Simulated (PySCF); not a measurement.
# Nuclear quadrupole coupling in `C[S@](=O)CS(=O)(=O)[O-]`

Species: C2H5O4S2 (charge -1).
Z-matrix (Å and degrees, GFN2-xTB geometry), rows numbered from 1:
```
C 
S   1  1.8359
O   2  1.4939  1  103.13
C   2  1.8170  1   95.08  3  -107.66
S   4  1.8332  2   99.11  1   -70.12
O   5  1.4630  4  101.15  2   -18.52
O   5  1.4599  4  105.78  2   100.12
O   5  1.4532  4  106.60  2  -138.43
H   1  1.0838  2  108.19  3   147.32
H   1  1.0848  2  107.86  3   -92.91
H   1  1.0854  2  107.50  3    26.03
H   4  1.0836  2  109.91  1   175.44
H   4  1.0833  2  112.36  1    49.76
```

Field gradients from the PBE0/pcSseg-1 density (PySCF, non-relativistic), principal values in atomic units, ordered |Vxx| ≤ |Vyy| ≤ |Vzz|:

| atom | Vxx | Vyy | Vzz |
| --- | --- | --- | --- |
| S2 | 0.9297 | 1.2034 | -2.1331 |
| O3 | -0.5472 | -1.1801 | 1.7273 |
| S5 | -0.1268 | -0.2477 | 0.3745 |
| O6 | -0.5328 | -0.8154 | 1.3482 |
| O7 | -0.5985 | -0.7978 | 1.3963 |
| O8 | -0.5746 | -0.8056 | 1.3802 |

Problem. Find the asymmetry η = (Vxx − Vyy)/Vzz and the couplings χ = eQV/h (234.96 MHz × Q in barn × V in au), with Q(33S) = −0.0678 b, Q(17O) = −0.0256 b.

Solution. 
| atom | environment | nucleus | η | χzz (MHz) | χxx (MHz) | χyy (MHz) |
| --- | --- | --- | --- | --- | --- | --- |
| S2 | sulfinyl sulfur | 33S | 0.13 | 33.98 | -14.81 | -19.17 |
| O3 | sulfinyl oxygen | 17O | 0.37 | -10.39 | 3.29 | 7.10 |
| S5 | sulfonyl sulfur | 33S | 0.32 | -5.97 | 2.02 | 3.95 |
| O6 | oxygen bonded to S | 17O | 0.21 | -8.11 | 3.20 | 4.90 |
| O7 | oxygen bonded to S | 17O | 0.14 | -8.40 | 3.60 | 4.80 |
| O8 | oxygen bonded to S | 17O | 0.17 | -8.30 | 3.46 | 4.85 |

Problem. What is Vzz at O3 in SI units (1 au = 9.71736 × 10²¹ V/m²)?

Solution. 1.7273 au = 16.785 × 10²¹ V/m².

Were the hydrogens deuterons (Q(2H) = 0.00286 b), χzz would run from 191 kHz (H9) to 218 kHz (H10).

The structure is a single GFN2-xTB conformer in the gas phase; no vibrational or solvent corrections. The pcSseg-1 basis has no diffuse functions, a weakness for an anion. GFN2-xTB bond lengths can be off by several hundredths of an ångström, more for odd bonds, and the gradients follow them. The small basis limits the accuracy of the gradients.

The PBE0/pcSseg-1 NMR shielding run behind this (13 atoms in its input) took 24 s of wall time on one thread of Arm Neoverse V1, with a peak memory of 0.84 GiB. The host was shared with other jobs, which can slow a run.
